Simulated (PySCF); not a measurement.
A mixed set of molecules. Method: TDDFT B3LYP/def2-SVPD, vertical, gas phase, core orbitals frozen in the response in PySCF 2.14.0, density-fitted response routines. Geometries: GFN2-xTB; one conformer of each isolated species. Triplets are in the Tamm–Dancoff approximation. 'Strongest' means the level of largest summed f among the lowest 8 singlets; it needn't be the same kind of state in each.

Task: Rank by computed HOMO energy, lowest first.
A. `N[SiH2]P[SiH2][SiH3]`
B. `C=CS(C)(=O)=O`
C. `O[SiH2][SiH2][C@@H](C=C)Cl`
D. `C#CC(C)(C)F`
E. `O=S(=O)(F)C(F)F`
F. `CCN/N=C\C(F)(F)F`
G. `C=C[Si@@H](OC)[SiH2]Cl`
H. `[SiH2]([C@H]([SiH2]C=C)Cl)O`

Result: E (-10.20 eV), B (-8.25 eV), D (-7.90 eV), H (-7.74 eV), G (-7.50 eV), C (-7.20 eV), A (-6.84 eV), F (-6.68 eV).

| SMILES | HOMO (eV) | LUMO (eV) | f (strongest) | f (S1) | strongest (eV) | first f ≥ 0.01 (nm) | S1 mainly |
| --- | --- | --- | --- | --- | --- | --- | --- |
| O=S(=O)(F)C(F)F | -10.20 | -0.94 | 0.10 | 0.003 | 8.50 | 146 | H→L (69%) |
| C=CS(C)(=O)=O | -8.25 | -1.50 | 0.18 | 0.003 | 7.57 | 189 | H→L (93%) |
| C#CC(C)(C)F | -7.90 | 0.15 | 0.06 | 0.001 | 7.43 | 167 | H→L (95%) |
| C=C[SiH2][C@H](Cl)[SiH2]O | -7.74 | -0.90 | 0.14 | 0.005 | 7.07 | 193 | H→L (66%) |
| C=C[Si@@H](OC)[SiH2]Cl | -7.50 | -1.22 | 0.08 | 0.055 | 6.46 | 226 | H→L (81%) |
| C=C[C@@H](Cl)[SiH2][SiH2]O | -7.20 | -0.93 | 0.13 | 0.006 | 5.84 | 212 | H→L (94%) |
| N[SiH2]P[SiH2][SiH3] | -6.84 | -0.63 | 0.04 | 0.027 | 5.67 | 235 | H→L (96%) |
| CCN/N=C\C(F)(F)F | -6.68 | -0.92 | 0.36 | 0.361 | 5.60 | 221 | H→L (91%) |

H and L stand for HOMO and LUMO.

Timing: 8 timed runs behind this (TDDFT B3LYP/def2-SVPD; inputs of 8 to 16 atoms) took 16 s to 1.8 min of wall time each (median 44 s), on one thread of various Arm Neoverse processors (where recorded). Some hosts were shared with other jobs.
